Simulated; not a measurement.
A set of 12 reactions (hydrogenolysis), with CCSD(T)/CBS values in kJ/mol:

```
                                         reaction     ΔE
  `C[CH](C)[Ge][NH2]` + H₂ → `[NH2][GeH]` + `CCC`  -35.6
                `C=C=C(C)S` + H₂ → `C=C=CC` + H₂S  -60.7
`O[B-]1(O)OC=CC=[O+]1` + H₂ → `OBO` + `O=C/C=C\O`   64.2
                 `[InH2][I]` + H₂ → `[InH3]` + HI  148.5
            `S[CH2][ZnH]` + H₂ → `[ZnH2]` + CH₃SH  -31.9
       `O[Si]O[SiH3]` + H₂ → `O[SiH]` + `O[SiH3]`  159.4
 `C[CH](C)[Ge][NH2]` + H₂ → `C[CH](C)[GeH]` + NH₃   63.8
            `CBC[SiH2]O` + H₂ → `O[SiH3]` + `CBC`    1.4
       `C=C(Cl)S[SiH3]` + H₂ → `C=CS[SiH3]` + HCl  -79.6
                      `CC#CS` + H₂ → `C#CS` + CH₄  -46.3
            `C=N[SiH2]S` + H₂ → `[SiH3]S` + `C=N`   22.6
        `B/C=C/O[SiH3]` + H₂ → `BC=C` + `O[SiH3]`  -61.6
```

Computed with an electronic-structure code on PBE0-D4/def2-TZVP structures; ΔE is electronic, products minus reactants. CCSD(T)/CBS is the MP2 limit (def2-TZVPP, def2-QZVPP) plus CCSD(T) − MP2 in def2-TZVPP, frozen cores. This one scheme is used for every species. Double bonds are as drawn, so ΔE can hold a change between cis and trans. DFT in def2-TZVPP. B3LYP here is the variant with VWN-RPA as its local correlation; programs differ in this. def2 core potentials past Kr. For Ge, I, In outer-core shells are correlated without core-valence functions, which leaves a few kJ/mol of doubt a bond. Scalar relativity is left out up to krypton. Each species was taken in one conformer, which may not be the lowest.

(1) Give the mean, mean absolute and largest difference (level minus CCSD(T)/CBS, kJ/mol) for: PBE-D4, ωB97X-V, ωB97M-V, B2PLYP, B3LYP, MP2/def2-TZVPP, SCS-MP2/def2-TZVPP, CCSD/def2-TZVPP, CCSD(T)/def2-TZVPP, HF/def2-QZVPP, MP2/def2-QZVPP, SCS-MP2/def2-QZVPP, HF/CBS(def2), MP2/CBS(def2). (Best estimate.)

The largest T1 diagnostic in the set is 0.018, for `O=C/C=C\O` (customary mark 0.02).

CCSD(T)/CBS is a level of theory with its own doubt, and the functionals carry their triple-zeta basis error, so these figures describe this set and don't rank the functionals.

Results:

(1) Computed: 
| level | mean | mean absolute | largest |
| --- | --- | --- | --- |
| PBE-D4 | 2.9 | 7.0 | 22.3 |
| ωB97X-V | -3.1 | 5.3 | -14.0 |
| ωB97M-V | -1.9 | 4.4 | -13.3 |
| B2PLYP | -5.1 | 5.9 | -15.0 |
| B3LYP | -11.1 | 11.8 | -26.5 |
| MP2/def2-TZVPP | 5.5 | 5.5 | 8.6 |
| SCS-MP2/def2-TZVPP | -1.4 | 2.4 | -7.7 |
| CCSD/def2-TZVPP | -8.5 | 8.5 | -17.8 |
| CCSD(T)/def2-TZVPP | -3.1 | 3.9 | -14.9 |
| HF/def2-QZVPP | -23.7 | 23.7 | -47.1 |
| MP2/def2-QZVPP | 7.3 | 7.3 | 9.8 |
| SCS-MP2/def2-QZVPP | 0.1 | 2.1 | -3.9 |
| HF/CBS(def2) | -23.7 | 23.7 | -47.2 |
| MP2/CBS(def2) | 8.6 | 8.6 | 15.2 |

Wall-clock times of runs on species here (2 to 14 atoms): PBE-D4/def2-TZVPP single point (34 runs), 0.1 to 3.9 s each on 2 to 8 threads, plus one NVIDIA H100 GPU for one of the runs; B97M-V/def2-TZVPP single point (29 runs), 0.15 to 13 s each on 2 to 8 threads; wB97M-V/def2-TZVPP single point (34 runs), 0.15 to 15 s each on 2 to 8 threads, plus one NVIDIA H100 GPU for one of the runs; CCSD(T)/def2-TZVPP single point (32 runs), 0.1 s to 5.3 min each on 2 to 8 threads, plus one NVIDIA H100 GPU for 2 of the runs; CCSD(T)/def2-QZVPP single point (14 runs), 0.15 s to 2.2 min each on 2 to 4 threads, plus one NVIDIA H100 GPU for 2 of the runs; PBE0-D4/def2-TZVP vibrational analysis (29 runs), 0.15 s to 3.6 min each on 2 to 8 threads. They ran on various AMD EPYC, Arm Neoverse and Intel Xeon processors (where recorded). Some hosts and some GPUs were shared, and the program was a development build.
